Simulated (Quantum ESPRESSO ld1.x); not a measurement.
Np58+, 35 electrons, occupied as [Ar] 3d10 4s2 4p5. Method: Dirac Kohn-Sham, LDA (Slater exchange, Perdew-Zunger correlation), spin-unpolarised, spherical densities, point nucleus; open shells fill j = l - 1/2 first; computed with ld1.x of Quantum ESPRESSO 7.5.

Radial electron density D(r) = 4 pi r^2 rho(r):

```
   r/bohr * D(r) (the largest magnitude, 178, reaches the edge; | marks zero)
0.0006133 |   *
0.0006971 |    *
 0.000786 |     *
0.0008933 |      *
 0.001015 |       *
 0.001154 |        *
 0.001311 |          *
 0.001491 |            *
 0.001681 |             *
  0.00191 |                *
 0.002171 |                  *
 0.002467 |                     *
 0.002804 |                        *
 0.003187 |                           *
 0.003594 |                              *
 0.004084 |                                 *
 0.004642 |                                    *
 0.005276 |                                       *
 0.005996 |                                         *
 0.006815 |                                           *
 0.007684 |                                            *
 0.008733 |                                            *
 0.009926 |                                            *
  0.01128 |                                           *
  0.01282 |                                         *
  0.01446 |                                        *
  0.01643 |                                       *
  0.01867 |                                      *
  0.02122 |                                        *
  0.02412 |                                          *
  0.02742 |                                              *
  0.03091 |                                                 *
  0.03513 |                                                     *
  0.03993 |                                                      *
  0.04538 |                                                     *
  0.05158 |                                                  *
  0.05862 |                                             *
   0.0661 |                                          *
  0.07513 |                                        *
  0.08538 |                                          *
  0.09704 |                                              *
   0.1103 |                                                 *
   0.1244 |                                                *
   0.1413 |                                           *
   0.1606 |                                  *
   0.1826 |                        *
   0.2075 |                  *
   0.2358 |              *
   0.2659 |            *
   0.3022 |           *
   0.3435 |        *
   0.3904 |    *
   0.4437 | *
   0.5043 |*
   0.5686 *
   0.6462 *
   0.7345 *
   0.8348 *
   0.9488 *
```

D(r) has 3 maxima, at r = 0.00866, 0.0406, 0.116 bohr, and minima at 0.0178, 0.0751 bohr, inside which lie 2.08, 10.89 electrons.

Timing: the calculation behind this took 0.71 s of wall time on one thread (processor not recorded).
